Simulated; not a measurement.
# Nudged elastic band run: C2H10OSSi2

input.yaml

```yaml
crystal:
  periodic: [false, false, false]
  atoms:
    - { symbol: C, position_ang: [-1.490418, -0.5779, -0.369874] }
    - { symbol: C, position_ang: [-0.114865, -0.068376, 0.185534] }
    - { symbol: O, position_ang: [-0.498005, 0.679227, 1.435751] }
    - { symbol: Si, position_ang: [1.028683, -1.543895, 0.563399] }
    - { symbol: Si, position_ang: [0.631539, 1.203741, -1.065232] }
    - { symbol: S, position_ang: [-0.215747, 3.020753, -0.389101] }
    - { symbol: H, position_ang: [-1.988046, -1.240702, 0.355715] }
    - { symbol: H, position_ang: [-1.350028, -1.135514, -1.308945] }
    - { symbol: H, position_ang: [-2.16652, 0.268404, -0.57267] }
    - { symbol: H, position_ang: [0.40692, 0.803147, 1.911173] }
    - { symbol: H, position_ang: [0.345375, -2.534819, 1.361796] }
    - { symbol: H, position_ang: [2.180371, -1.061827, 1.291385] }
    - { symbol: H, position_ang: [1.467563, -2.142466, -0.675693] }
    - { symbol: H, position_ang: [0.27639, 0.84179, -2.421226] }
    - { symbol: H, position_ang: [2.080077, 1.167575, -0.985067] }
    - { symbol: H, position_ang: [-0.616187, 2.298061, 0.727256] }
basis:
  gaussian: { orbitals: STO-3G }
hamiltonian:
  xc: b3lyp
  dispersion: d4
neb:
  order_check: false
  images: 5
  f_tol: 0.05
  max_iterations: 41
  initial_path: linear
  final_atoms:
    - { symbol: C, position_ang: [-1.44155473, -0.51078876, -0.37496649] }
    - { symbol: C, position_ang: [0.03407184, -0.2005498, 0.03644648] }
    - { symbol: O, position_ang: [-0.15141799, 0.71346525, 1.26427691] }
    - { symbol: Si, position_ang: [0.91547465, -1.78593904, 0.60199218] }
    - { symbol: Si, position_ang: [1.11392952, 0.83116712, -1.32327037] }
    - { symbol: S, position_ang: [-0.11607713, 2.70113422, -0.64576288] }
    - { symbol: H, position_ang: [-2.02043596, -0.96904074, 0.44603904] }
    - { symbol: H, position_ang: [-1.4460904, -1.20816928, -1.22683253] }
    - { symbol: H, position_ang: [-1.96967669, 0.40245192, -0.69331084] }
    - { symbol: H, position_ang: [0.79945743, 0.80005474, 1.64341493] }
    - { symbol: H, position_ang: [0.08759382, -2.5946628, 1.46850664] }
    - { symbol: H, position_ang: [2.10952632, -1.41665033, 1.32904126] }
    - { symbol: H, position_ang: [1.28795861, -2.56365445, -0.55558779] }
    - { symbol: H, position_ang: [0.12340102, 0.53431323, -2.3871272] }
    - { symbol: H, position_ang: [0.92560322, 3.40645505, -0.12774081] }
    - { symbol: H, position_ang: [-0.27466154, 1.83761268, 0.58908247] }
```

Launched with:

```bash
$ dft run input.yaml --threads 1 --pin off --max-ram 2048MiB --backend cpu --events-out ev --progress --plain --runs-dir out
```

Output, in part (warnings, iteration lines, the closing report on the highest movable image, with atoms numbered from 0):

```
NEB end point (image 0): max|allowed force component| = 9.803e-3 eV/Å (the criterion of neb.relax_end_points is 1.000e-2)
NEB end point (image 6): max|allowed force component| = 1.511e-2 eV/Å (the criterion of neb.relax_end_points is 1.000e-2)
NEB iter   1: max|band force component| = 6.835e0 eV/Å  barrier→ = 3.2775 eV  barrier← = 1.4252 eV  Δτ_max = 0.1993 Å  (159 SCF iters)
NEB iter   2: max|band force component| = 1.717e0 eV/Å  barrier→ = 3.1458 eV  barrier← = 1.2935 eV  Δτ_max = 0.2000 Å  (130 SCF iters)
NEB iter   3: max|band force component| = 1.362e0 eV/Å  barrier→ = 3.0000 eV  barrier← = 1.1478 eV  Δτ_max = 0.1764 Å  (130 SCF iters)
NEB iter   4: max|band force component| = 9.778e-1 eV/Å  barrier→ = 3.1915 eV  barrier← = 1.3392 eV  Δτ_max = 0.0428 Å  (127 SCF iters)
NEB iter   5: max|band force component| = 5.497e-1 eV/Å  barrier→ = 3.1754 eV  barrier← = 1.3232 eV  Δτ_max = 0.0317 Å  (132 SCF iters)
NEB iter   6: max|band force component| = 6.686e-1 eV/Å  barrier→ = 3.1569 eV  barrier← = 1.3046 eV  CI = image 4  Δτ_max = 0.2000 Å  (131 SCF iters)
NEB iter   7: max|band force component| = 1.527e0 eV/Å  barrier→ = 3.4285 eV  barrier← = 1.5762 eV  CI = image 4  Δτ_max = 0.1003 Å  (129 SCF iters)
NEB iter   8: max|band force component| = 2.271e0 eV/Å  barrier→ = 3.4683 eV  barrier← = 1.6160 eV  CI = image 4  Δτ_max = 0.0995 Å  (129 SCF iters)
NEB iter   9: max|band force component| = 9.395e-1 eV/Å  barrier→ = 3.3180 eV  barrier← = 1.4657 eV  CI = image 4  Δτ_max = 0.0705 Å  (122 SCF iters)
NEB iter  10: max|band force component| = 3.931e-1 eV/Å  barrier→ = 3.2432 eV  barrier← = 1.3909 eV  CI = image 4  Δτ_max = 0.1220 Å  (126 SCF iters)
NEB iter  11: max|band force component| = 7.273e-1 eV/Å  barrier→ = 3.2577 eV  barrier← = 1.4054 eV  CI = image 4  Δτ_max = 0.0579 Å  (120 SCF iters)
NEB iter  12: max|band force component| = 1.709e-1 eV/Å  barrier→ = 3.2327 eV  barrier← = 1.3805 eV  CI = image 4  Δτ_max = 0.0208 Å  (125 SCF iters)
NEB iter  13: max|band force component| = 7.614e-2 eV/Å  barrier→ = 3.2314 eV  barrier← = 1.3792 eV  CI = image 4  Δτ_max = 0.0087 Å  (117 SCF iters)
NEB iter  14: max|band force component| = 4.675e-2 eV/Å  barrier→ = 3.2308 eV  barrier← = 1.3785 eV  CI = image 4  Δτ_max = 0.0000 Å  (223 SCF iters)
Total energy: -30515.97225333 eV, -1121.4412958410 hartree
Atom 0 at    -1.466480    -0.381775    -0.344510 Å, force     0.013579     0.004674     0.000597 eV/Å
Atom 1 at     0.004209    -0.148632     0.141019 Å, force     0.001518    -0.001922     0.005811 eV/Å
Atom 2 at    -0.166627     0.640601     1.421451 Å, force    -0.002077     0.013885    -0.007968 eV/Å
Atom 3 at     0.854435    -1.814123     0.504056 Å, force    -0.003107     0.000558    -0.001823 eV/Å
Atom 4 at     0.998031     0.950612    -1.146144 Å, force    -0.003247     0.056917     0.037269 eV/Å
Atom 5 at    -0.198235     2.847831    -0.453171 Å, force     0.014749    -0.025218    -0.025015 eV/Å
Atom 6 at    -2.072218    -0.873370     0.434139 Å, force    -0.002794    -0.000484     0.003711 eV/Å
Atom 7 at    -1.477711    -1.016738    -1.243744 Å, force    -0.003810     0.001020    -0.001095 eV/Å
Atom 8 at    -1.947276     0.577745    -0.596549 Å, force    -0.004738    -0.000213     0.002110 eV/Å
Atom 9 at     0.790332     0.670309     1.798875 Å, force    -0.001754     0.000527    -0.001034 eV/Å
Atom 10 at     0.021196    -2.664085     1.323118 Å, force     0.002166    -0.003562    -0.001957 eV/Å
Atom 11 at     2.092733    -1.560056     1.205166 Å, force     0.000322    -0.000755    -0.002267 eV/Å
Atom 12 at     1.147702    -2.489288    -0.738569 Å, force    -0.000910     0.001653    -0.003441 eV/Å
Atom 13 at     0.302045     0.754863    -2.419926 Å, force    -0.007119    -0.010989    -0.014171 eV/Å
Atom 14 at     1.401626     2.388465    -0.573264 Å, force    -0.002280    -0.021709    -0.000509 eV/Å
Atom 15 at    -0.306660     2.094840     0.732254 Å, force    -0.000499    -0.014382     0.009781 eV/Å
Dipole moment:     0.213755    -0.220439     0.189580 e Å
```

It converged. Neighbouring images differ by up to 1.7 eV, so the band resolves the path poorly. Another band between the same ends (5 images) ends at a top of the same energy, where a vibrational analysis finds 1 clearly imaginary mode. The orbitals stay closed-shell, which can raise the energy where a bond breaks towards radicals; this wasn't checked here. Limits of this set-up: minimal basis.

Final band (atoms are numbered from 1 in the order of the input):

```json
{"image": "0", "path coordinate (Å)": "0.00", "energy (eV)": "0.00", "Si5–H15 (Å)": "1.45", "S6–H15 (Å)": "3.01"}
{"image": "1", "path coordinate (Å)": "0.62", "energy (eV)": "0.02", "Si5–H15 (Å)": "1.45", "S6–H15 (Å)": "3.00"}
{"image": "2", "path coordinate (Å)": "1.24", "energy (eV)": "0.20", "Si5–H15 (Å)": "1.45", "S6–H15 (Å)": "2.85"}
{"image": "3", "path coordinate (Å)": "1.85", "energy (eV)": "1.57", "Si5–H15 (Å)": "1.44", "S6–H15 (Å)": "2.30"}
{"image": "4", "path coordinate (Å)": "2.47", "energy (eV)": "3.23", "Si5–H15 (Å)": "1.60", "S6–H15 (Å)": "1.67"}
{"image": "5", "path coordinate (Å)": "3.15", "energy (eV)": "2.37", "Si5–H15 (Å)": "2.26", "S6–H15 (Å)": "1.36"}
{"image": "6", "path coordinate (Å)": "3.83", "energy (eV)": "1.85", "Si5–H15 (Å)": "2.85", "S6–H15 (Å)": "1.36"}
```

The run took 6.3 min on 1 thread of Arm Neoverse V1, on a shared host, peak memory 0.15 GiB.
